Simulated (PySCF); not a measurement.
C2H10Al2O2, singlet, at a GFN2-xTB geometry (such geometries of metal compounds can be far from the true shape). Base run: MP2/6-31G (PySCF).

Here is a job for PySCF.
```python
from pyscf import gto, scf, mp

mol = gto.M(
    atom='''
Al    1.351902   -0.253928   -0.030638
Al   -1.351902    0.253928    0.030638
O     0.225722    1.195368    0.052758
C     0.489290    2.579659    0.209675
H     1.433324    2.713717    0.741415
H     0.558028    3.063339   -0.765964
H    -0.317610    3.042595    0.781097
H     2.086518   -0.407906    1.318008
H     2.032573   -0.365784   -1.411360
O    -0.225722   -1.195368   -0.052758
C    -0.489290   -2.579659   -0.209675
H    -1.433324   -2.713717   -0.741415
H     0.317610   -3.042595   -0.781097
H    -0.558028   -3.063339    0.765964
H    -2.032573    0.365784    1.411360
H    -2.086518    0.407906   -1.318008
''',
    basis='6-31g',
    charge=0,
    spin=0,
    verbose=5,
)

mf = scf.RHF(mol)
mf.kernel()

pt = mp.MP2(mf)
pt.kernel()
print('E(MP2) = %.10f' % pt.e_tot)
```

Variants of this job, named by their change:

```tsv
change	ΔE vs base (kcal/mol)	MP2 correlation (Eh)	basis functions	core-seconds (rough)
base	0.000	-0.50403	82	6
density fitting = JK and correlation	0.256	-0.50376	82	1
method = cisd	20.59	-	82	20
cart = on	0.000	-0.50403	82	6
method = ccsd(t)	(withheld)	-0.50403	82	100
frozen = 14	8.39	-0.49067	82	6
frozen = 13	8.17	-0.49101	82	6
method = ccsd	-33.84	-0.50403	82	40
frozen = 15	(withheld)	(withheld)	82	5
```

Q: Some entries are withheld; supply them.

A: 
- method = ccsd(t), ΔE vs base (kcal/mol): -40.12
- frozen = 15, ΔE vs base (kcal/mol): 34.39
- frozen = 15, MP2 correlation (Eh): -0.44923
